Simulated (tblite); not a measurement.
Parent: `[CH3:1][C:2]([CH3:3])=[C:4]([CH:5]=[O:6])[CH2:7][SiH2:8][Cl:9]` with C2–C4–C5–O6 -179°, C2–C4–C7–Si8 176°, C4–C7–Si8–Cl9 -177°, C6H11ClOSi.

Computed geometry: GFN2-xTB, gas phase. One conformer each, not checked by frequencies here.

| coordinate of the parent | value |
| --- | --- |
| C1–C2 | 1.492 Å |
| C2–C3 | 1.494 Å |
| C2=C4 | 1.356 Å |
| C4–C5 | 1.437 Å |
| C5=O6 | 1.220 Å |
| C4–C7 | 1.497 Å |
| C7–Si8 | 1.915 Å |
| Si8–Cl9 | 2.080 Å |
| C1–C2–C3 | 114.5° |
| C1–C2–C4 | 125.9° |
| C3–C2–C4 | 119.6° |
| C2–C4–C5 | 123.8° |
| C2–C4–C7 | 122.1° |
| C5–C4–C7 | 114.1° |
| C4–C5–O6 | 122.7° |
| C4–C7–Si8 | 114.0° |
| C7–Si8–Cl9 | 99.0° |

Problem. How does the shared frame change in `[CH3:1]/[C:2]([CH:3]=[O:4])=[C:5](/[CH:6]=[O:7])[CH2:8][SiH2:9][Cl:10]` with C1–C2–C3–O4 3°, C2–C5–C6–O7 -156°, C2–C5–C8–Si9 134°, C5–C8–Si9–Cl10 -147°, C6H9ClO2Si? Atoms pair as C1 = C3, C2 = C2, C3 = C1, C4 = C5, C5 = C6, O6 = O7, C7 = C8, Si8 = Si9, Cl9 = Cl10 (parent first).

Solution. 
```json
{"parent": "C1–C2", "relative": "C3–C2", "value in the relative": "1.469 Å", "change": "-0.023"}
{"parent": "C2–C3", "relative": "C2–C1", "value in the relative": "1.496 Å", "change": "+0.002"}
{"parent": "C2=C4", "relative": "C2=C5", "value in the relative": "1.361 Å", "change": "+0.005"}
{"parent": "C4–C5", "relative": "C5–C6", "value in the relative": "1.458 Å", "change": "+0.021"}
{"parent": "C5=O6", "relative": "C6=O7", "value in the relative": "1.213 Å", "change": "-0.007"}
{"parent": "C4–C7", "relative": "C5–C8", "value in the relative": "1.481 Å", "change": "-0.016"}
{"parent": "C7–Si8", "relative": "C8–Si9", "value in the relative": "1.932 Å", "change": "+0.017"}
{"parent": "Si8–Cl9", "relative": "Si9–Cl10", "value in the relative": "2.050 Å", "change": "-0.030"}
{"parent": "C1–C2–C3", "relative": "C3–C2–C1", "value in the relative": "115.1°", "change": "+0.6"}
{"parent": "C1–C2–C4", "relative": "C3–C2–C5", "value in the relative": "122.7°", "change": "-3.2"}
{"parent": "C3–C2–C4", "relative": "C1–C2–C5", "value in the relative": "122.2°", "change": "+2.6"}
{"parent": "C2–C4–C5", "relative": "C2–C5–C6", "value in the relative": "124.3°", "change": "+0.5"}
{"parent": "C2–C4–C7", "relative": "C2–C5–C8", "value in the relative": "123.9°", "change": "+1.8"}
{"parent": "C5–C4–C7", "relative": "C6–C5–C8", "value in the relative": "111.7°", "change": "-2.4"}
{"parent": "C4–C5–O6", "relative": "C5–C6–O7", "value in the relative": "121.7°", "change": "-1.0"}
{"parent": "C4–C7–Si8", "relative": "C5–C8–Si9", "value in the relative": "111.1°", "change": "-2.9"}
{"parent": "C7–Si8–Cl9", "relative": "C8–Si9–Cl10", "value in the relative": "101.0°", "change": "+2.0"}
```

Of the parent's bonds, Si8–Cl9 changes most (-0.030 Å). Bonds of the relative outside the shared frame: C3=O4 1.206 Å.

Problem. How does the shared frame change in `[CH3:1]/[CH:2]=[C:3](\[CH:4]=[O:5])[CH2:6][SiH2:7][Cl:8]` with C2–C3–C4–O5 -169°, C2–C3–C6–Si7 102°, C3–C6–Si7–Cl8 -53°, C5H9ClOSi? Atoms pair as C2 = C2, C3 = C1, C4 = C3, C5 = C4, O6 = O5, C7 = C6, Si8 = Si7, Cl9 = Cl8 (parent first).

Solution. 
```json
{"parent": "C2–C3", "relative": "C2–C1", "value in the relative": "1.486 Å", "change": "-0.008"}
{"parent": "C2=C4", "relative": "C2=C3", "value in the relative": "1.342 Å", "change": "-0.014"}
{"parent": "C4–C5", "relative": "C3–C4", "value in the relative": "1.461 Å", "change": "+0.024"}
{"parent": "C5=O6", "relative": "C4=O5", "value in the relative": "1.209 Å", "change": "-0.011"}
{"parent": "C4–C7", "relative": "C3–C6", "value in the relative": "1.497 Å", "change": "0.000"}
{"parent": "C7–Si8", "relative": "C6–Si7", "value in the relative": "1.913 Å", "change": "-0.002"}
{"parent": "Si8–Cl9", "relative": "Si7–Cl8", "value in the relative": "2.023 Å", "change": "-0.057"}
{"parent": "C3–C2–C4", "relative": "C1–C2–C3", "value in the relative": "128.9°", "change": "+9.3"}
{"parent": "C2–C4–C5", "relative": "C2–C3–C4", "value in the relative": "123.8°", "change": "0.0"}
{"parent": "C2–C4–C7", "relative": "C2–C3–C6", "value in the relative": "121.8°", "change": "-0.3"}
{"parent": "C5–C4–C7", "relative": "C4–C3–C6", "value in the relative": "114.3°", "change": "+0.2"}
{"parent": "C4–C5–O6", "relative": "C3–C4–O5", "value in the relative": "123.9°", "change": "+1.2"}
{"parent": "C4–C7–Si8", "relative": "C3–C6–Si7", "value in the relative": "110.7°", "change": "-3.3"}
{"parent": "C7–Si8–Cl9", "relative": "C6–Si7–Cl8", "value in the relative": "106.3°", "change": "+7.3"}
```

Of the parent's bonds, Si8–Cl9 changes most (-0.057 Å).

Timing: 3 timed runs behind this (GFN2-xTB geometry optimisation; inputs of 17 to 20 atoms) took 0.88 to 5 s of wall time each, on one thread of various Arm Neoverse and Intel Xeon processors. The hosts were shared, so the times are rough.
